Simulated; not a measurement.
`CC(C)=CBr` + H₂O → `C/C(O)=C/Br` + CH₄ at 298.15 K and 1 bar (formal hydrolysis of a C–C bond).

Program: an electronic-structure code. Geometries: PBE0-D4/def2-TZVP. ΔE: electronic, gas phase. CCSD(T)/CBS is the MP2 limit (def2-TZVPP, def2-QZVPP) plus CCSD(T) − MP2 in def2-TZVPP, frozen cores. This one scheme is used for every species. For Br outer-core shells are correlated without core-valence functions, which leaves a few kJ/mol of doubt a bond. Scalar relativity is left out up to krypton. Each species was taken in one conformer, which may not be the lowest.

```csv
species,CCSD(T)/CBS energy (Eh),H − E (kJ/mol),S (J/(mol·K))
`CC(C)=CBr`,-2729.73055,278.3,340.9
H₂O,-76.37941,66.4,188.7
`C/C(O)=C/Br`,-2765.64347,216.9,327.9
CH₄,-40.46206,127.4,186.2
```

H − E and S are ideal-gas, rigid-rotor, harmonic terms from PBE0-D4/def2-TZVP, for one conformer and one mirror image of each species. 1 Eh = 2625.50 kJ/mol, R = 8.31446 J/(mol·K).

Q: By hand: ΔE, ΔH, ΔS and ΔG.

A: ΔE = (-2765.64347) + (-40.46206) − (-2729.73055) − (-76.37941) = 0.00443 Eh = 11.6 kJ/mol. Δ(H − E) = 216.9 + 127.4 − 278.3 − 66.4 = -0.4, so ΔH = 11.2 kJ/mol. ΔS = 327.9 + 186.2 − 340.9 − 188.7 = -15.5 J/(mol·K). ΔG = 11.2 − 298.15 × (-15.5)/1000 = 15.8 kJ/mol.

Q: By hand: the equilibrium constant, and the temperature at which ΔG would vanish if ΔH and ΔS stayed fixed.

A: log₁₀ K = −ΔG/(RT ln 10) = -2.8. ΔH and −TΔS have one sign here, so there is no such temperature.

TΔS isn't small against ΔH here. A doubt of 5 kJ/mol in ΔE shifts log₁₀ K by 0.9 here. Other conformers and mirror images would add mixing entropy, several J/(mol·K) or more a flexible species. These are equilibria of isolated gas molecules and say nothing of rates. Largest T1 diagnostic: 0.011 (customary marks: 0.02 for closed shells, 0.045 for open ones).

Wall-clock times of runs on species here (3 to 12 atoms): PBE0-D4/def2-TZVPP single point (4 runs), 0.2 to 7.5 s each on 2 to 4 threads; PBE0-D4/def2-TZVP relaxation (4 runs), 0.8 to 56 s each on 2 to 4 threads; MP2/def2-QZVPP single point (2 runs), 29 to 75 s each on 4 threads; CCSD(T)/def2-TZVPP single point (4 runs), 0.3 s to 7.5 min each on 2 to 4 threads. They ran on Arm Neoverse V1 or Intel Xeon at 2.5 GHz (where recorded). Some hosts were shared with other jobs. The program was a development build.
